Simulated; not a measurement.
Values are calculated unless marked as measured or tabulated.
Yb IV, configuration [Xe] 4f13.

Code: a radial shooting solver on a logarithmic mesh with Libxc functionals. Model: scalar-relativistic Kohn-Sham, Wu-Cohen GGA, spin-polarised, spherical densities, finite nucleus; open shells are filled with parallel spins first (spin-orbit coupling, left out, can overturn this in heavy ions); Fermi nuclear charge, rms radius 5.3108 fm.

Energy parts (eV):
| part | energy |
|---|---|
| total | -382467.51 |
| kinetic | 416688.10 |
| electron-nucleus | -939207.34 |
| Hartree | 147960.85 |
| exchange-correlation | -7909.12 |

Orbitals (lengths in bohr, moments of r in powers of bohr; <r^-3> diverges for s and p1/2):
| orbital | occ. | eigenvalue (eV) | <r^4> | <r^-3> |
|---|---|---|---|---|
| 1s up | 1 | -61254.83 | 7.560e-07 | - |
| 1s down | 1 | -61254.83 | 7.560e-07 | - |
| 2s up | 1 | -10406.69 | 0.0001162 | - |
| 2s down | 1 | -10406.68 | 0.0001162 | - |
| 2p up | 3 | -9178.572 | 0.00008918 | 15970 |
| 2p down | 3 | -9178.561 | 0.00008918 | 15970 |
| 3s up | 1 | -2372.479 | 0.004348 | - |
| 3s down | 1 | -2372.004 | 0.004346 | - |
| 3p up | 3 | -2002.103 | 0.004615 | 3483 |
| 3p down | 3 | -2001.630 | 0.004612 | 3484 |
| 3d up | 5 | -1550.233 | 0.003599 | 457.8 |
| 3d down | 5 | -1549.869 | 0.003596 | 457.9 |
| 4s up | 1 | -494.3940 | 0.1049 | - |
| 4s down | 1 | -493.4390 | 0.1049 | - |
| 4p up | 3 | -372.6544 | 0.1393 | 792.8 |
| 4p down | 3 | -371.7190 | 0.1394 | 792.5 |
| 4d up | 5 | -212.2282 | 0.2143 | 87.90 |
| 4d down | 5 | -211.3172 | 0.2147 | 87.82 |
| 4f up | 7 | -36.4442 | 1.325 | 13.06 |
| 4f down | 6 | -35.6326 | 1.381 | 12.98 |
| 5s up | 1 | -86.0246 | 3.684 | - |
| 5s down | 1 | -85.6101 | 3.714 | - |
| 5p up | 3 | -57.3165 | 7.283 | 104.7 |
| 5p down | 3 | -57.0168 | 7.361 | 103.8 |
| 5d up | 0 | -25.0934 | 38.59 | 5.626 |
| 5d down | 0 | -24.9705 | 39.22 | 5.549 |
| 6s up | 0 | -24.1012 | 123.1 | - |
| 6s down | 0 | -24.0462 | 124.1 | - |

The highest occupied level is 4f down at -35.633 eV. For comparison, the ionisation energy in NIST's Atomic Spectra Database is 43.61 eV (semi-empirical). In exact Kohn-Sham theory the highest level is minus the ionisation energy, but local and semilocal functionals leave it too shallow, through self-interaction and a potential that decays too fast; potentials with the right tail come closer. Summed over all electrons, <r^2> = 32.31 bohr^2, which gives a Langevin (diamagnetic) susceptibility term of -25.6 x 10^-6 cm^3/mol. The spin density at the nucleus is 0.096 e/bohr^3 (1s 0.002, 2s -0.307, 3s -3.619, 4s 0.967, 5s 3.054). The density falls to 0.001 e/bohr^3 at r = 3.08 bohr. The electron density at the nucleus is 1.085e+06 e/bohr^3 (large components only). Spin moment in Bohr magnetons: 1.

Time and hardware: the run behind this took 0.46 s on one thread (processor not recorded).
